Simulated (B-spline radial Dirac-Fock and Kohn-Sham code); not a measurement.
## Widths and yields of inner-shell holes in Bk

System: neutral berkelium in the configuration 1s2 2s2 2p6 3s2 3p6 3d10 4s2 4p6 4d10 4f14 5s2 5p6 5d10 5f7 6s2 6p6 6d2 7s2 (an excited configuration).

The computed values come from an atomic code on a B-spline grid: a relativistic independent-particle model: LDA orbitals of the hole state, radiative multipoles to third order, Auger rates from the Coulomb interaction with a continuum orbital, Dirac-Fock energies.

Partial widths are in eV. Coster-Kronig decay leaves a hole in the same principal shell; its rates are the weakest part of the model, often 1.5 to 2.5 times too large and more for N holes. Holes without an open Auger channel, or with an unreliable SCF state, are not listed.

```tsv
hole	radiative	Auger	Coster-Kronig	total	fluorescence yield	lifetime (fs)
K (1s)	112	2.26	0	115	0.980	0.00575
L1 (2s)	3.23	2.32	11.5	17.0	0.190	0.0387
L2 (2p1/2)	5.53	3.15	2.51	11.2	0.494	0.0589
L3 (2p3/2)	4.59	4.87	0	9.46	0.485	0.0696
M1 (3s)	0.161	1.78	18.2	20.2	0.00800	0.0326
M2 (3p1/2)	0.172	1.88	13.5	15.6	0.0111	0.0423
M3 (3p3/2)	0.194	2.73	8.67	11.6	0.0167	0.0568
M4 (3d3/2)	0.258	3.76	0.373	4.39	0.0587	0.150
M5 (3d5/2)	0.237	4.05	0	4.28	0.0553	0.154
N1 (4s)	0.0104	0.540	14.7	15.3	0.000681	0.0431
N2 (4p1/2)	0.0126	0.578	11.7	12.3	0.00102	0.0535
N3 (4p3/2)	0.00882	0.662	8.78	9.45	0.000933	0.0696
N4 (4d3/2)	0.00583	0.795	6.09	6.90	0.000845	0.0955
N5 (4d5/2)	0.00446	0.909	5.69	6.60	0.000675	0.0997
N6 (4f5/2)	0.000206	0.517	0.00242	0.519	0.000397	1.27
N7 (4f7/2)	0.000184	0.605	0	0.605	0.000304	1.09
```
